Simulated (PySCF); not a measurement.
B(F)(GeH3)(OMe) (CH6BFGeO), SMILES CO[B](F)[GeH3]. Atoms are numbered in the order given.

```xyz
11

B      0.6958     0.6745     0.0000
F      2.0311     0.7294     0.0000
Ge    -0.2359    -1.1952     0.0000
H     -1.1463    -1.3727     1.2336
H     -1.1463    -1.3727    -1.2336
H      0.7924    -2.3378     0.0000
O      0.0624     1.8629     0.0000
C     -1.3443     2.0345     0.0000
H     -1.6316     2.6054     0.8951
H     -1.6316     2.6054    -0.8951
H     -1.8807     1.0712     0.0000
```

Geometry optimised at TPSSh-D3(BJ)/def2-SVP. The structure was generated by enumeration, and PubChem lists no compound with its InChIKey, so it may never have been made. Other conformers were not sampled.

Computed with PBE/def2-TZVP in PySCF.

Atomic charges (e):

| atom | Löwdin | meta-Löwdin |
|---|---|---|
| B1 | -1.03 | 0.35 |
| F2 | 0.34 | [?] |
| Ge3 | 0.37 | 0.09 |
| H4 | -0.04 | -0.04 |
| H5 | -0.04 | -0.04 |
| H6 | -0.04 | -0.03 |
| O7 | 0.38 | [?] |
| C8 | -0.31 | [?] |
| H9 | 0.12 | 0.13 |
| H10 | 0.12 | 0.13 |
| H11 | 0.12 | 0.11 |

Q: Some entries are withheld; supply them. (An estimate is asked for; the answer gives what the named calculation found.)

A: 
- F2, meta-Löwdin: -0.27
- O7, meta-Löwdin: -0.31
- C8, meta-Löwdin: -0.13
